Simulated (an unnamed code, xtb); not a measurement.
## CH5MgNO: which of two structures lies lower

Structure X is a singlet given by its coordinates and structure Y is the triplet with the links of `C[O][Mg][NH2]`. Both are isolated molecules in the gas phase, relaxed with PBE0-D4/def2-SVP.

X (Å):

```xyz
9

C     0.4145    0.9487   -0.8222
Mg   -0.4761   -0.9041    1.6917
N    -0.6859   -1.0933   -0.2416
O     0.4806   -0.1977   -0.0145
H     1.2407    1.6117   -0.5212
H    -0.5507    1.4699   -0.7017
H     0.5366    0.6778   -1.8844
H    -0.3330   -1.7867   -0.9043
H    -0.5380   -0.7726    3.3813
```

Close contacts (Å): C1–O4 1.40, Mg2–N3 1.95, Mg2–O4 2.08, N3–O4 1.49, C1–H5 1.10, C1–H6 1.10, C1–H7 1.10, Mg2–H9 1.70, N3–H8 1.02.

Y (Å):

```xyz
9

C     0.4857    0.9391   -0.8057
Mg   -0.7378    0.2939    2.1108
N    -0.8521   -1.4519    0.9648
O    -0.0099    0.7868    0.4593
H     1.3494    0.2742   -1.0163
H     0.8479    1.9770   -0.9624
H    -0.2730    0.7530   -1.5944
H    -1.4862   -1.5097    0.1622
H    -0.0019   -1.9508    0.6859
```

Q: Estimate E(Y) − E(X) at the level CCSD(T)/def2-SVP + ΔMP2/def2-TZVPP.

A: Calculated at CCSD(T)/def2-SVP + ΔMP2/def2-TZVPP: E(Y) − E(X) = −0.201 eV, so structure Y lies lower.

How the difference moves with the method:

```csv
level,geometry,E(Y) − E(X) (eV),departure from the last row (eV),"job, with rough time for the two"
PBE0-D4/def2-SVP,PBE0-D4/def2-SVP,−0.612,−0.411,"optimisation, 1.8 min"
HF/def2-SVP,PBE0-D4/def2-SVP,−1.417,−1.216,part of the CCSD(T) run
MP2/def2-SVP,PBE0-D4/def2-SVP,−0.368,−0.167,part of the CCSD(T) run
CCSD(T)/def2-SVP,PBE0-D4/def2-SVP,−0.426,−0.225,single point
CCSD(T)/def2-SVP + ΔMP2/def2-TZVPP,PBE0-D4/def2-SVP,−0.201,,"single point, 21 s"
```

None of the levels shown reverses the order. The largest departure from CCSD(T)/def2-SVP + ΔMP2/def2-TZVPP is that of HF/def2-SVP, 1.216 eV. At CCSD(T)/def2-SVP + ΔMP2/def2-TZVPP a singlet with the links of Y lies below this triplet. Levels run at GFN2-xTB geometries aren't shown. The last row adds to CCSD(T) the change of the MP2 difference between the two basis sets, here +0.225 eV, a large step that makes the value less sure.

With harmonic frequencies from PBE0-D4/def2-SVP (ideal gas, rigid rotor, one conformer each, 298.15 K, 1 atm): on the last row, ΔE + ΔZPE = −0.138, ΔH = −0.111, ΔG = −0.229 eV.

Open shells are spin-unrestricted. The correlated steps freeze 4 core orbitals; the last core shell of Mg is correlated, in a basis made for valence electrons. ΔG holds the spin degeneracy. Mirror images aren't counted in ΔG. Codes used: unnamed code; the last row on 2 threads of Intel(R) Xeon(R) 6975P-C (Granite Rapids) on a shared host.
